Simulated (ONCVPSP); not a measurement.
**Cutoff test, Ti (Z = 22), ONCV**

| Quantity | Value |
| --- | --- |
| Element | titanium (Ti) |
| Generator | ONCVPSP 4.0.1 |
| Type | optimised norm-conserving Vanderbilt (ONCV) |
| Functional | PW91 |
| Relativity | scalar-relativistic |
| Frozen core | [Ne] 3s2 |
| Valence charge | 10 |
| Reference configuration | 3p6 3d2 4s1 4p1 |
| Partial waves | 4s: rc 2.25 bohr, ncon 3, nbas 6, qcut 3 1/bohr, 2 projectors, debl 2 Ha; 3p+4p: rc 1.70 bohr, ncon 4, nbas 8, qcut 6.7 1/bohr, 3 projectors, debl 3.9 Ha; 3d: rc 1.20 bohr, ncon 4, nbas 7, qcut 7 1/bohr, 2 projectors, debl 3.5 Ha |
| Local potential | polynomial inside 1.15 bohr (lpopt 5, dvloc0 -1 Ha) |
| Core correction | polynomial model core, fcfact 0.2 |

**Question.** For each optimised wave give the share of its norm inside rc, the residual kinetic energy above qcut (Ha) and the cutoffs (Ha) for errors of 10, 1, 0.1 and 0.01 mHa per electron.

**Answer.**

```csv
wave,norm inside rc,residual KE,10 mHa,1 mHa,0.1 mHa,0.01 mHa
4s,0.160,8.6e-05,1.6,2.8,4.3,25.9
s projector 2,0.142,1.3e-02,6.2,25.6,48.0,100.8
3p,0.910,3.6e-05,14.1,17.9,20.9,42.3
4p,0.024,4.2e-06,9.0,13.9,18.0,21.4
p projector 3,0.121,2.0e-04,15.4,19.9,23.4,34.3
3d,0.419,6.8e-02,70.8,115.7,134.5,210.2
d projector 2,0.086,1.2e-01,36.7,71.8,120.2,139.1
```

The occupied waves need 116 Ha and 134 Ha for 1 and 0.1 mHa. Note: ghosts flagged at negative energy: s at -68.3 eV; no localised positive-energy state flagged. A true bound ghost makes a file unfit for plane-wave use. 1 of 4 tests not solved or not reliable.

The ONCVPSP run behind this needed 6.3 s (wall time) on one thread (processor not recorded).
